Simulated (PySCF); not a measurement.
A species of formula C5H11ClSi2 has this rotational fingerprint, computed with PBE0/pcSseg-1 in PySCF (dipole) on a GFN2-xTB geometry, gas phase:

* Rotational constants: A = 1568, B = 763.4, C = 570.3 MHz
* Dipole components: |μa| = 0.49 D, |μb| = 1.46 D, |μc| = 0.05 D
* Inertial defect: -98.24 u·Å²
* κ: -0.61

Problem. Which structure is it? (One computed conformer of each.)
A. `[SiH3:1][C:2]1=[CH:3][SiH2:4][CH2:5][C@@H:6]1[CH2:7][Cl:8]` with C5–C6–C7–Cl8 66°, C2–C3–Si4–C5 -10°, C3–Si4–C5–C6 20°, Si4–C5–C6–C7 93°, Si1–C2–C6–C5 -161°
B. `[CH3:1][C:2]1=[CH:3][SiH2:4][C@@H:5]1[SiH2:6][CH2:7][Cl:8]` with Si4–C5–Si6–C7 69°, C5–Si6–C7–Cl8 -176°
C. `[CH2:1]=[C:2]([Cl:3])[C@H:4]1[CH2:5][SiH2:6][CH2:7][SiH2:8]1` with C1–C2–C4–C5 -3°, C2–C4–C5–Si6 169°, C4–C5–Si6–C7 -37°, C5–Si6–C7–Si8 15°, Si6–C7–Si8–C4 6°
D. `[CH2:1]=[C:2]=[C:3]([SiH3:4])[Si@@H:5]([Cl:6])[CH2:7][CH3:8]` with C2–C3–Si5–Cl6 -118°, C3–Si5–C7–C8 -178°
E. `[CH3:1][C:2]1=[CH:3][SiH2:4][Si@H:5]1[CH2:6][CH2:7][Cl:8]` with Si4–Si5–C6–C7 -96°, Si5–C6–C7–Cl8 54°
F. `[CH2:1]=[C:2]=[C:3]([CH3:4])[Si@@H:5]([Cl:6])[SiH2:7][CH3:8]` with C2–C3–Si5–Cl6 0°, C3–Si5–Si7–C8 -165°

Solution. F. It is C=C=C(C)[Si@@H](Cl)[SiH2]C, an asymmetric top, point group C1. The candidates at the same level (rigid rotor, commonest isotopes):

```tsv
SMILES	A (MHz)	B (MHz)	C (MHz)	μa (D)	μb (D)	μc (D)	Δ (u·Å²)	point group	rotor
CC1=C[SiH2][Si@H]1CCCl	1955	725.1	559.3	0.57	2.47	0.42	-51.91	C1	asymmetric top
[SiH3]C1=C[SiH2]C[C@@H]1CCl	1268	916.6	574.4	1.78	0.26	0.18	-70.27	C1	asymmetric top
CC1=C[SiH2][C@@H]1[SiH2]CCl	2306	552.0	467.1	2.43	0.12	1.13	-52.69	C1	near-prolate asymmetric top
C=C=C(C)[Si@@H](Cl)[SiH2]C	1568	763.4	570.3	0.49	1.46	0.05	-98.24	C1	asymmetric top
C=C=C([SiH3])[Si@@H](Cl)CC	1378	817.8	577.2	0.29	1.95	0.48	-109.01	C1	asymmetric top
C=C(Cl)[C@H]1C[SiH2]C[SiH2]1	2254	744.4	605.8	1.65	0.64	0.36	-68.93	C1	asymmetric top
```

`C=C=C([SiH3])[Si@@H](Cl)CC` has A 12 % too low; `[SiH3]C1=C[SiH2]C[C@@H]1CCl` has B 20 % too high; `CC1=C[SiH2][C@@H]1[SiH2]CCl` has A 47 % too high; `C=C(Cl)[C@H]1C[SiH2]C[SiH2]1` has A 44 % too high; `CC1=C[SiH2][Si@H]1CCCl` has A 25 % too high. No structure here is proved a minimum.

Timing: 6 timed runs behind this (PBE0/pcSseg-1 NMR shielding; inputs of 19 atoms) needed 40 to 94 s of wall time each (median 67 s), on one thread of various Arm Neoverse and Intel Xeon processors. The hosts were shared with other jobs.
